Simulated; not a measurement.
Relaxation of SiGeBr2 (start arrangement: both ligands on one centre, atom Si1). Method: PBE0-D3(BJ)/def2-TZVP, restricted.

Input:
```yaml
crystal:
  periodic: [false, false, false]
  atoms:
    - { symbol: Si, position_ang: [0.0, 0.0, 0.0] }
    - { symbol: Ge, position_ang: [0.0, 0.0, 2.31] }
    - { symbol: Br, position_ang: [2.0005, 0.0, -1.155] }
    - { symbol: Br, position_ang: [-2.0005, 0.0, -1.155] }
basis:
  gaussian: { orbitals: def2-TZVP }
hamiltonian:
  xc: pbe0
  dispersion: d3bj
magnetization:
  spin_polarized: false
relax:
  f_tol: 0.004
  max_steps: 150
  escape_saddle: false
```

Output:

```
[...]
integrals: 0.14 GiB planned
1495 factors; their error is unknown
mean field: 1.50 GiB planned
mean field evaluation 1: about -204460.8936 eV, gradient 1.7e1 eV
mean field evaluation 2: about -204459.6721 eV, gradient 2.5e1 eV
mean field evaluation 4: about -204461.5624 eV, gradient 1.7e0 eV
mean field evaluation 8: about -204461.5716 eV, gradient 2.3e-2 eV
mean field evaluation 16: about -204462.7484 eV, gradient 1.3e-4 eV
mean field -204462.74839172 eV, -7513.8674135674 hartree, gradient 3.0e-5 eV, S^2 0.000000; 1 other end points of the search recorded, 0 dependent functions left out
the calculation of the forces begins
reference -204462.74841853 eV, -7513.8674145526 hartree; 58, 58 occupied and 123, 123 virtual orbitals, 1495 factors
relax step   1: F+E_penalty+E_count = -204462.93290772 eV  Δ(F+E_penalty+E_count) = +0.000e0 eV  max|allowed force component| = 1.142e0 eV/Å  Δτ_max = 0.0000 Å  (44 SCF iters, accepted)
these checks for a lower state are left out or cut short: starts, cluster_reference, orbital_swaps, neighbouring_geometries, increment
integrals: 0.14 GiB planned
1495 factors; their error is unknown
mean field: 1.51 GiB planned
mean field evaluation 32: about -204462.9220 eV, gradient 2.0e-5 eV
mean field -204462.92202953 eV, -7513.8737946389 hartree, gradient 2.0e-5 eV, S^2 0.000000; 0 other end points of the search recorded, 0 dependent functions left out
the calculation of the forces begins
reference -204462.92205553 eV, -7513.8737955944 hartree; 58, 58 occupied and 123, 123 virtual orbitals, 1495 factors
relax step   2: F+E_penalty+E_count = -204463.11161549 eV  Δ(F+E_penalty+E_count) = -1.787e-1 eV  max|allowed force component| = 3.625e-1 eV/Å  Δτ_max = 0.1826 Å  (41 SCF iters, accepted)
these checks for a lower state are left out or cut short: starts, cluster_reference, orbital_swaps, neighbouring_geometries, increment
integrals: 0.14 GiB planned
1495 factors; their error is unknown
mean field: 1.51 GiB planned
mean field -204462.92544994 eV, -7513.8739203367 hartree, gradient 2.0e-5 eV, S^2 0.000000; 0 other end points of the search recorded, 0 dependent functions left out
the calculation of the forces begins
reference -204462.92547589 eV, -7513.8739212906 hartree; 58, 58 occupied and 123, 123 virtual orbitals, 1495 factors
relax step   3: F+E_penalty+E_count = -204463.11563045 eV  Δ(F+E_penalty+E_count) = -4.015e-3 eV  max|allowed force component| = 1.682e-2 eV/Å  Δτ_max = 0.0138 Å  (35 SCF iters, accepted)
these checks for a lower state are left out or cut short: starts, cluster_reference, orbital_swaps, neighbouring_geometries, increment
integrals: 0.14 GiB planned
1495 factors; their error is unknown
mean field: 1.51 GiB planned
mean field -204462.92553446 eV, -7513.8739234428 hartree, gradient 2.0e-5 eV, S^2 0.000000; 0 other end points of the search recorded, 0 dependent functions left out
the calculation of the forces begins
reference -204462.92556043 eV, -7513.8739243971 hartree; 58, 58 occupied and 123, 123 virtual orbitals, 1495 factors
relax step   4: F+E_penalty+E_count = -204463.11566487 eV  Δ(F+E_penalty+E_count) = -3.442e-5 eV  max|allowed force component| = 1.494e-3 eV/Å  Δτ_max = 0.0028 Å  (36 SCF iters, accepted)
integrals: 0.14 GiB planned
1495 factors; their error is unknown
mean field: 1.51 GiB planned
mean field evaluation 64: about -204462.9255 eV, gradient 1.1e-1 eV
mean field -204462.92553446 eV, -7513.8739234428 hartree, gradient 2.0e-5 eV, S^2 0.000000; 2 other end points of the search recorded, 0 dependent functions left out
the calculation of the forces begins
reference -204462.92556043 eV, -7513.8739243971 hartree; 58, 58 occupied and 123, 123 virtual orbitals, 1495 factors
Total energy: -204463.11569084 eV, -7513.8809115608 hartree
Atom 0 at     0.000000    -0.000000     0.056592 Å, force     0.000000    -0.000000     0.000808 eV/Å
Atom 1 at    -0.000000     0.000000     2.327811 Å, force    -0.000000     0.000000    -0.001494 eV/Å
Atom 2 at     1.826157     0.000000    -1.192201 Å, force    -0.000533     0.000000     0.000343 eV/Å
Atom 3 at    -1.826157     0.000000    -1.192201 Å, force     0.000533     0.000000     0.000343 eV/Å
Dipole moment:     0.000000     0.000000     0.232393 e Å
```

Vibrations at the relaxed geometry, end of the output:

```
these checks for a lower state are left out or cut short: stability, starts, cluster_reference, orbital_swaps, neighbouring_geometries, increment
integrals: 0.14 GiB planned
1495 factors; their error is unknown
mean field: 1.51 GiB planned
mean field -204462.92554793 eV, -7513.8739239379 hartree, gradient 1.4e-6 eV, S^2 0.000000; 0 other end points of the search recorded, 0 dependent functions left out
the calculation of the forces begins
reference -204462.92557390 eV, -7513.8739248923 hartree; 58, 58 occupied and 123, 123 virtual orbitals, 1495 factors
Total energy: -204463.11569084 eV, -7513.8809115608 hartree
Atom 0 at     0.000000     0.000000     0.056592 Å, force     0.000000    -0.000000     0.000807 eV/Å
Atom 1 at     0.000000     0.000000     2.327811 Å, force    -0.000000     0.000000    -0.001492 eV/Å
Atom 2 at     1.826157     0.000000    -1.192201 Å, force    -0.000533     0.000000     0.000343 eV/Å
Atom 3 at    -1.826157     0.000000    -1.192201 Å, force     0.000533     0.000000     0.000343 eV/Å
Dipole moment:    -0.000000     0.000000     0.232393 e Å
Vibrations: 33.89 97.06 114.26 226.04 467.02 541.41 cm⁻¹, zero-point energy 0.091729 eV
```

Outcome: the network of the start is kept, and the end is planar, 3 bonds (2 Br with 1 neighbour, 1 Ge with 1 neighbour, 1 Si with 3 neighbours); minimum. Another start of this set ends 75.5 kJ/mol lower at this level (three-dimensional, 5 bonds (2 Br with 2 neighbours, 1 Ge with 3 neighbours, 1 Si with 3 neighbours); Cs). Bonds are judged by distance (1.2 times the sum of covalent radii, 1.32 for bridging hydrogen, 1.5 where pieces are held stiffly; atoms across a flat four-ring of two O, N, S or halogen bridges, and doubly bridged s-block atoms, are not joined).
